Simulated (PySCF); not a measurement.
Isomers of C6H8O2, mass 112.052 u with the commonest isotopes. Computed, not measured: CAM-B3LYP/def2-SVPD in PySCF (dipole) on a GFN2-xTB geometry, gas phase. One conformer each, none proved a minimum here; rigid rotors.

Problem. Order these by dipole moment, largest first.
A. `[CH2:1]=[CH:2][CH2:3][C@@H:4]1[CH2:5][C:6](=[O:7])[O:8]1` with C1–C2–C3–C4 119°, C2–C3–C4–C5 -73°
B. `[CH3:1][CH2:2][O:3][c:4]1[cH:5][cH:6][cH:7][o:8]1` with C1–C2–O3–C4 73°, C2–O3–C4–C5 -169°
C. `[CH3:1][O:2][CH2:3][c:4]1[cH:5][cH:6][o:7][cH:8]1` with C1–O2–C3–C4 -65°, O2–C3–C4–C5 -56°

Solution. A (4.64 D), B (1.12 D), C (0.72 D).

Problem. Order these by rotational constant B, largest first.
A. `[CH2:1]=[CH:2][CH2:3][C@@H:4]1[CH2:5][C:6](=[O:7])[O:8]1` with C1–C2–C3–C4 119°, C2–C3–C4–C5 -73°
B. `[CH3:1][CH2:2][O:3][c:4]1[cH:5][cH:6][cH:7][o:8]1` with C1–C2–O3–C4 73°, C2–O3–C4–C5 -169°
C. `[CH3:1][O:2][CH2:3][c:4]1[cH:5][cH:6][o:7][cH:8]1` with C1–O2–C3–C4 -65°, O2–C3–C4–C5 -56°

Solution. B (1462 MHz), C (1301 MHz), A (1092 MHz).

Problem. Order these by out-of-plane moment Σ m c² = (Ia + Ib − Ic)/2, smallest first.
A. `[CH3:1][O:2][CH2:3][c:4]1[cH:5][cH:6][o:7][cH:8]1` with C1–O2–C3–C4 -65°, O2–C3–C4–C5 -56°
B. `[CH2:1]=[CH:2][CH2:3][C@@H:4]1[CH2:5][C:6](=[O:7])[O:8]1` with C1–C2–C3–C4 119°, C2–C3–C4–C5 -73°
C. `[CH3:1][CH2:2][O:3][c:4]1[cH:5][cH:6][cH:7][o:8]1` with C1–C2–O3–C4 73°, C2–O3–C4–C5 -169°

Solution. C (23.45 u·Å²), B (24.12 u·Å²), A (44.33 u·Å²).

```
             SMILES  point group  Ia (u·Å²)  Ib (u·Å²)  Ic (u·Å²)      κ  μa (D)  μb (D)  μc (D)
C=CC[C@@H]1CC(=O)O1           C1      86.62     462.71     501.10  -0.97    4.34    0.32    1.62
         CCOc1ccco1           C1      98.85     345.61     397.56  -0.90    0.70    0.87    0.09
         COCc1ccoc1           C1     103.96     388.33     403.63  -0.97    0.30    0.59    0.28
```

Cost: 3 timed runs behind this (TDDFT CAM-B3LYP/def2-SVPD; inputs of 16 atoms) took 42 to 61 s of wall time each, on one thread (processor not recorded).
